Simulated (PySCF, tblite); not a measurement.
Isomers of C4H10P2S, one GFN2-xTB conformer each. Single-point energies are computed at PBE0/pcSseg-1 (PySCF, gas phase, no added dispersion term), electronic only.

```tsv
SMILES	GFN2-xTB relative energy (kcal/mol)
C=C[P@H](=S)CCP	29.6
C[C@@H]1[C@@H](C)P1(P)=S	18.0
C/C=C\[P@H](=S)CP	25.5
PP1CCSCC1	13.0
S=[PH]1CCPCC1	0.0
C=CC[P@@](C)(P)=S	17.4
```

Conformers: `[CH2:1]=[CH:2][P@H:3](=[S:4])[CH2:5][CH2:6][PH2:7]` with C1–C2–P3–S4 -115°, C2–P3–C5–C6 174°, P3–C5–C6–P7 53°, C5–C6–P7–H 78° and 171°; `[CH3:1][C@@H:2]1[C@@H:3]([CH3:4])[P:5]1([PH2:6])=[S:7]` with C3–P5–P6–H -157° and 111°; `[CH3:1]/[CH:2]=[CH:3]\[P@H:4](=[S:5])[CH2:6][PH2:7]` with C2–C3–P4–S5 -68°, C3–P4–C6–P7 78°, P4–C6–P7–H 52° and -40°; `[PH2:1][P:2]1[CH2:3][CH2:4][S:5][CH2:6][CH2:7]1` with H–P1–P2–C3 176° and 84°, P1–P2–C3–C4 163°, P2–C3–C4–S5 -72°, C3–C4–S5–C6 63°, C4–S5–C6–C7 -62°; `[S:1]=[PH:2]1[CH2:3][CH2:4][PH:5][CH2:6][CH2:7]1` with S1–P2–C3–C4 180°, P2–C3–C4–P5 67°, C3–C4–P5–C6 -70°, C4–P5–C6–C7 70°; `[CH2:1]=[CH:2][CH2:3][P@@:4]([CH3:5])([PH2:6])=[S:7]` with C1–C2–C3–P4 104°, C2–C3–P4–C5 -66°, C3–P4–P6–H 73° and 165°.

**Question.** What does PBE0/pcSseg-1 give for the same structures?

**Answer.** 
```csv
SMILES,PBE0/pcSseg-1 E (Eh),PBE0/pcSseg-1 (kcal/mol),GFN2-xTB (kcal/mol),point group
S=[PH]1CCPCC1,-1238.70729,0.0,0.0,Cs
C=CC[P@@](C)(P)=S,-1238.68655,13.0,17.4,C1
PP1CCSCC1,-1238.68402,14.6,13.0,–
C[C@@H]1[C@@H](C)P1(P)=S,-1238.67774,18.5,18.0,C1
C/C=C\[P@H](=S)CP,-1238.66790,24.7,25.5,C1
C=C[P@H](=S)CCP,-1238.65742,31.3,29.6,C1
```

Both levels put the same isomer lowest; measured from each level's own lowest isomer, the values differ by up to 4.4 kcal/mol (C=CC[P@@](C)(P)=S: 17.4 against 13.0). As drawn, the highest has a C=C bond outside aromatic rings, which the lowest lacks. Neighbours under 2.5 kcal/mol apart (C=CC[P@@](C)(P)=S and PP1CCSCC1) can change places with a better method, another conformer or zero-point energy.

**Question.** Which frontier levels, dipoles and rotational constants go with these structures?

**Answer.** 
```tsv
SMILES	HOMO (eV, PBE0/pcSseg-1)	LUMO (eV)	dipole (D)	A, B, C (MHz)
S=[PH]1CCPCC1	-6.53	0.12	4.81	3274, 903.5, 765.8
C=CC[P@@](C)(P)=S	-6.33	-0.75	3.81	1883, 1062, 872.8
PP1CCSCC1	-6.42	0.07	1.11	3062, 909.2, 792.7
C[C@@H]1[C@@H](C)P1(P)=S	-6.17	-0.77	3.90	1423, 1410, 903.6
C/C=C\[P@H](=S)CP	-6.54	-0.91	4.11	2233, 890.9, 725.8
C=C[P@H](=S)CCP	-6.47	-0.86	4.69	2108, 926.6, 777.9
```

**Question.** What happens when harmonic zero-point energies from GFN2-xTB frequencies are added?

**Answer.** 
| SMILES | ZPE (kcal/mol) | electronic (kcal/mol) | with ZPE (kcal/mol) |
| --- | --- | --- | --- |
| S=[PH]1CCPCC1 | 81.5 | 0.0 | 0.0 |
| C=CC[P@@](C)(P)=S | 78.8 | 13.0 | 10.3 |
| PP1CCSCC1 | 81.2 | 14.6 | 14.3 |
| C[C@@H]1[C@@H](C)P1(P)=S | 80.5 | 18.5 | 17.5 |
| C/C=C\[P@H](=S)CP | 78.2 | 24.7 | 21.4 |
| C=C[P@H](=S)CCP | 78.3 | 31.3 | 28.1 |

The zero-point energies span 3.3 kcal/mol. The order is unchanged.

Wall time of the runs with 17 atoms in the input, where recorded: PBE0/pcSseg-1 NMR shielding in PySCF (6 runs), 23 to 46 s each. They ran on one thread of various AMD EPYC and Arm Neoverse processors (where recorded). Some hosts were shared, so the times are rough.
